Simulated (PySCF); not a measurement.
Al(F)2(Me)(SH2) (CH5AlF2S), SMILES S.[CH3][Al]([F])[F] (of its parts, which are bonded in the computed structure), neutral, multiplicity 1.

Geometry optimised at B3LYP-D3(BJ)/def2-SVP. The structure was generated by enumeration; whether it is a known compound was not checked.

Two levels are set side by side: PBE/def2-TZVP (PySCF) and M06-2X/def2-TZVP (PySCF). Same geometry, gas phase. Differences are taken from unrounded values.

```
quantity                     M06-2X    PBE  PBE minus M06-2X
---------------------------  ------  -----  ----------------
orbital gap (eV)               9.83   5.31             -4.53
highest occupied level (eV)   -9.61  -7.01              2.60
lowest empty level (eV)        0.23  -1.70             -1.93
dipole moment (D)              3.34   3.28             -0.06
mean polarisability (bohr³)    53.9   57.5               3.6
```

PBE's occupied levels lie high since its potential decays too fast outside the molecule; exact exchange lowers them and widens the gap. PBE's more diffuse valence density responds more strongly to a field. Differences between two approximate levels are no errors against the true value.

Rough cost on one machine, each run with all the roots and properties that it gave: M06-2X against PBE about 3 times.
